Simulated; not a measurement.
All-electron atom: Bk4+ in [Rn] 5f7. All-electron calculation, Dirac Kohn-Sham, BLYP, spin-unpolarised, spherical densities, finite nucleus; open shells are shared between the two j in proportion to 2j + 1; Fermi nuclear charge, rms radius 5.82 fm (estimated from 0.836 A^(1/3) + 0.57 fm). Program: a radial shooting solver on a logarithmic mesh with Libxc functionals.

Radial electron density D(r) = 4 pi r^2 rho(r):

r (bohr),D(r) (e/bohr)
0.0005185,13.06
0.0005988,15.86
0.0006971,19.39
0.000805,23.36
0.0009297,28.04
0.001074,33.51
0.00125,40.23
0.001444,47.57
0.001667,55.90
0.001925,65.23
0.002241,76.11
0.002589,87.25
0.00299,98.98
0.00348,111.6
0.004019,123.3
0.004642,134.2
0.005361,143.4
0.006241,150.7
0.007208,154.6
0.008324,155.3
0.009613,152.7
0.01119,147.4
0.01292,141.4
0.01493,136.6
0.01724,135.3
0.02007,139.6
0.02318,149.7
0.02677,164.0
0.03116,179.3
0.03599,188.8
0.04156,189.2
0.048,180.2
0.05588,165.6
0.06453,155.6
0.07452,156.7
0.08607,169.1
0.1002,183.9
0.1157,185.6
0.1336,168.8
0.1556,140.1
0.1797,121.2
0.2075,121.4
0.2396,133.3
0.279,137.3
0.3222,120.6
0.3721,90.62
0.4297,64.00
0.5003,50.17
0.5777,46.90
0.6672,44.14
0.7706,37.70
0.8971,28.97
1.036,22.00
1.196,17.01
1.393,12.81
1.609,9.034
1.858,5.588
2.146,2.932
2.498,1.211
2.885,0.4225
3.331,0.1164
3.847,0.02417
4.479,0.003220
5.173,0.0003299

D(r) has 4 maxima, at r = 0.00793, 0.0390, 0.109, 0.268 bohr, and minima at 0.0167, 0.0682, 0.192 bohr, inside which lie 2.10, 10.79, 30.14 electrons.

Time and hardware: the calculation behind this needed 0.22 s (wall time) on one thread (processor not recorded).
